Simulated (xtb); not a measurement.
xtb input (GFN2-xTB):

```bash
xtb mol.xyz --gfn 2 --sp --chrg 0 --uhf 0
```
mol.xyz:
```
7

Mo     0.00647517    -0.00620018    -0.06176619
H     -0.45393104    -0.78603789     1.30334400
H     -0.75473259     0.85253707     1.10732733
H     -0.51341346    -1.59752640    -0.28254492
H     -1.02821628     1.20679091    -0.61801505
H      0.81686423     0.30866156     1.32667834
H      1.66147220     0.27598242    -0.24260968
```

Output:

```
           -------------------------------------------------
          |                Calculation Setup                |
           -------------------------------------------------

           -------------------------------------------------
          |                 G F N 2 - x T B                 |
           -------------------------------------------------

        Reference                      10.1021/acs.jctc.8b01176
      * Hamiltonian:
        H0-scaling (s, p, d)           1.850000    2.230000    2.230000
        zeta-weighting                 0.500000
      * Dispersion:
        s8                             2.700000
        a1                             0.520000
        a2                             5.000000
        s9                             5.000000
      * Repulsion:
        kExp                           1.500000    1.000000
        rExp                           1.000000
      * Coulomb:
        alpha                          2.000000
        third order                    shell-resolved
        anisotropic                    true
        a3                             3.000000
        a5                             4.000000
        cn-shift                       1.200000
        cn-exp                         4.000000
        max-rad                        5.000000

          ...................................................
          :                      SETUP                      :
          :.................................................:
          :  # basis functions                  16          :
          :  # atomic orbitals                  15          :
          :  # shells                            9          :
          :  # electrons                        12          :
          :  max. iterations                   250          :
          :  Hamiltonian                  GFN2-xTB          :
          :  restarted?                      false          :
          :  GBSA solvation                  false          :
          :  PC potential                    false          :
          :  electronic temp.          300.0000000     K    :
          :  accuracy                    1.0000000          :
          :  -> integral cutoff          0.2500000E+02      :
          :  -> integral neglect         0.1000000E-07      :
          :  -> SCF convergence          0.1000000E-05 Eh   :
          :  -> wf. convergence          0.1000000E-03 e    :
          :  Broyden damping             0.4000000          :
          :  net charge                          0          :
          :  unpaired electrons                  0          :
          ...................................................

 iter      E             dE          RMSdq      gap      omega  full diag
   1     -5.2121586 -0.521216E+01  0.820E+00    1.84       0.0  T
   2     -5.2275243 -0.153657E-01  0.427E+00    1.86       1.0  T
   3     -5.2293626 -0.183829E-02  0.225E+00    1.89       1.0  T
   4     -5.2298161 -0.453535E-03  0.218E-01    1.82       1.0  T
   5     -5.2298835 -0.673738E-04  0.123E-01    1.83       1.0  T
   6     -5.2298874 -0.394256E-05  0.155E-02    1.83       2.4  T
   7     -5.2298875 -0.632912E-07  0.550E-03    1.83       6.9  T
   8     -5.2298875 -0.122472E-07  0.898E-04    1.83      42.1  T
   9     -5.2298875 -0.156321E-09  0.679E-04    1.83      55.7  T

   *** convergence criteria satisfied after 9 iterations ***

         #    Occupation            Energy/Eh            Energy/eV
      -------------------------------------------------------------
         1        2.0000           -0.5687647             -15.4769
         2        2.0000           -0.4810137             -13.0890
         3        2.0000           -0.4810137             -13.0890
         4        2.0000           -0.4643869             -12.6366
         5        2.0000           -0.4112136             -11.1897
         6        2.0000           -0.4112135             -11.1897 (HOMO)
         7                         -0.3439742              -9.3600 (LUMO)
         8                         -0.3439741              -9.3600
         9                         -0.3397017              -9.2438
        10                         -0.0508119              -1.3827
        11                         -0.0508119              -1.3827
       ...                                ...                  ...
        15                          1.1917648              32.4296
      -------------------------------------------------------------
                  HL-Gap            0.0672394 Eh            1.8297 eV
             Fermi-level           -0.3775939 Eh          -10.2749 eV

 SCC (total)                   0 d,  0 h,  0 min,  0.005 sec
 SCC setup                      ...        0 min,  0.000 sec (  3.828%)
 Dispersion                     ...        0 min,  0.000 sec (  1.435%)
 classical contributions        ...        0 min,  0.000 sec (  0.766%)
 integral evaluation            ...        0 min,  0.001 sec ( 13.160%)
 iterations                     ...        0 min,  0.003 sec ( 56.292%)
 molecular gradient             ...        0 min,  0.001 sec ( 18.055%)
 printout                       ...        0 min,  0.000 sec (  5.896%)

         :::::::::::::::::::::::::::::::::::::::::::::::::::::
         ::                     SUMMARY                     ::
         :::::::::::::::::::::::::::::::::::::::::::::::::::::
         :: total energy              -5.205583646092 Eh    ::
         :: gradient norm              0.095857359757 Eh/a0 ::
         :: HOMO-LUMO gap              1.829676031309 eV    ::
         ::.................................................::
         :: SCC energy                -5.229887244144 Eh    ::
         :: -> isotropic ES            0.013103837209 Eh    ::
         :: -> anisotropic ES          0.001164371733 Eh    ::
         :: -> anisotropic XC          0.009693130925 Eh    ::
         :: -> dispersion             -0.003253653936 Eh    ::
         :: repulsion energy           0.024303598052 Eh    ::
         :: add. restraining           0.000000000000 Eh    ::
         :: total charge              -0.000000000000 e     ::
         :::::::::::::::::::::::::::::::::::::::::::::::::::::

           -------------------------------------------------
          |                Property Printout                |
           -------------------------------------------------

    * Orbital Energies and Occupations

         #    Occupation            Energy/Eh            Energy/eV
      -------------------------------------------------------------
         1        2.0000           -0.5687647             -15.4769
         2        2.0000           -0.4810137             -13.0890
         3        2.0000           -0.4810137             -13.0890
         4        2.0000           -0.4643869             -12.6366
         5        2.0000           -0.4112136             -11.1897
         6        2.0000           -0.4112135             -11.1897 (HOMO)
         7                         -0.3439742              -9.3600 (LUMO)
         8                         -0.3439741              -9.3600
         9                         -0.3397017              -9.2438
        10                         -0.0508119              -1.3827
        11                         -0.0508119              -1.3827
        12                          0.3084671               8.3938
        13                          0.6183424              16.8260
        14                          0.6183426              16.8260
        15                          1.1917648              32.4296
      -------------------------------------------------------------
                  HL-Gap            0.0672394 Eh            1.8297 eV
             Fermi-level           -0.3775939 Eh          -10.2749 eV
Note: The following floating-point exceptions are signalling: IEEE_DENORMAL
normal termination of xtb

     #   Z          covCN         q      C6AA      α(0)
     1  42 Mo       5.747     0.477   365.466    39.319
     2   1 H        0.963    -0.035     3.740     3.022
     3   1 H        0.963    -0.035     3.740     3.022
     4   1 H        0.953    -0.124     6.467     3.975
     5   1 H        0.953    -0.124     6.467     3.975
     6   1 H        0.963    -0.035     3.740     3.022
     7   1 H        0.953    -0.124     6.467     3.975

 Mol. C6AA /au·bohr⁶  :       1051.298356
 Mol. C8AA /au·bohr⁸  :      63120.992191
 Mol. α(0) /au        :         60.311121

Wiberg/Mayer (AO) data.
largest (>0.10) Wiberg bond orders for each atom

 ---------------------------------------------------------------------------
     #   Z sym  total        # sym  WBO       # sym  WBO       # sym  WBO
 ---------------------------------------------------------------------------
     1  42 Mo   5.384 --     7 H    0.923     5 H    0.923     4 H    0.923
                             6 H    0.872     3 H    0.872     2 H    0.872
     2   1 H    0.999 --     1 Mo   0.872
     3   1 H    0.999 --     1 Mo   0.872
     4   1 H    0.985 --     1 Mo   0.923
     5   1 H    0.985 --     1 Mo   0.923
     6   1 H    0.999 --     1 Mo   0.872
     7   1 H    0.985 --     1 Mo   0.923
 ---------------------------------------------------------------------------

Topologies differ in total number of bonds
Writing topology from bond orders to xtbtopo.mol

molecular dipole:
                 x           y           z       tot (Debye)
 q only:        0.004      -0.004      -0.037
   full:        0.131      -0.126      -1.254       3.220
molecular quadrupole (traceless):
                xx          xy          yy          xz          yz          zz
 q only:       -0.586      -0.019      -0.588      -0.187       0.179       1.175
  q+dip:       -0.655      -0.021      -0.657      -0.208       0.200       1.311
   full:       -0.598      -0.019      -0.600      -0.190       0.182       1.198

           -------------------------------------------------
          | TOTAL ENERGY               -5.205583646092 Eh   |
          | GRADIENT NORM               0.095857359757 Eh/α |
          | HOMO-LUMO GAP               1.829676031309 eV   |
           -------------------------------------------------

------------------------------------------------------------------------
------------------------------------------------------------------------
 total:
 SCF:
```
